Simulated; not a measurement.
# One elementary step

Start structure (GaSiH7O, closed shell), relaxed at PBE0-D4/def2-TZVP:

```xyz
10
angstrom
Ga -0.4344 0.1402 -1.5240
O 0.3240 1.6872 -2.0241
H 0.3934 -1.1768 -1.7177
H -1.9268 0.2703 -1.0949
H 0.3314 0.4212 0.6149
Si 0.0769 -0.5184 1.7535
H 1.2305 1.5924 -2.3219
H 1.3883 -1.0260 2.2218
H -0.7728 -1.6313 1.2685
H -0.6106 0.2412 2.8239
```

The step: GaH₃O ([OH][GaH2]) + SiH₄ → GaSiH₅ ([SiH3][GaH2]) + H₂O (still joined by a long Ga–O bond); bonds formed: Ga1–Si6, O2–H5; bonds broken: H5–Si6; bonds weakened to dative contacts: Ga1–O2. Program: an electronic-structure code. Basis: def2-TZVPP and def2-QZVPP. Cores are frozen in the correlated methods. Filled d shells of the heavier atoms are correlated. The def2 sets are not built for correlating such inner shells, so the correlated values are less sure here. Extrapolation: Hartree–Fock as exp(−7.88 √X), correlation as X^−2.97. Energies below are by CCSD(T) at an estimated basis limit (MP2 extrapolated from triple and quadruple zeta, plus CCSD(T) − MP2 in triple zeta).

Question: What are the electronic barrier and the energy of the step, from the start structure to the end structure? (Judge from chemistry; the value comes from the calculation.)

Answer: Computed: Barrier 32.16 kcal/mol; step energy 0.94 kcal/mol (uphill); reverse barrier, their difference, 31.22 kcal/mol. Barrier and step energy count from the start structure, the reverse barrier from the end structure.

The saddle point: One imaginary mode of 1315i cm⁻¹.
```csv
pair,start (Å),saddle (Å),end (Å)
Ga1–Si6,3.38,2.70,2.42
O2–H5,2.93,1.32,0.97
Ga1–O2,1.79,1.96,2.20
H5–Si6,1.50,1.83,2.99
```

Zero-point energy (harmonic, PBE0-D4): ZPE is 37.25 kcal/mol at the start and 35.99 kcal/mol at the saddle, so the barrier goes from 32.16 to 30.90 kcal/mol.

No T1 diagnostic of these runs exceeds 0.015. The start structure is not quite a true minimum (one mode of 57i cm⁻¹).

Labels in which every atom is bracketed show which atoms are joined, not bond orders.

For scale, one of the runs: CCSD(T)/def2-TZVPP, 219 basis functions, launched by `dft run in.yaml --threads 4 --pin off --events-out ev --progress --plain --max-ram 9574MiB`. The run took 63 s on 4 CPU threads of an Arm Neoverse V2 (shared host), with 3.2 GiB of host memory at its peak.
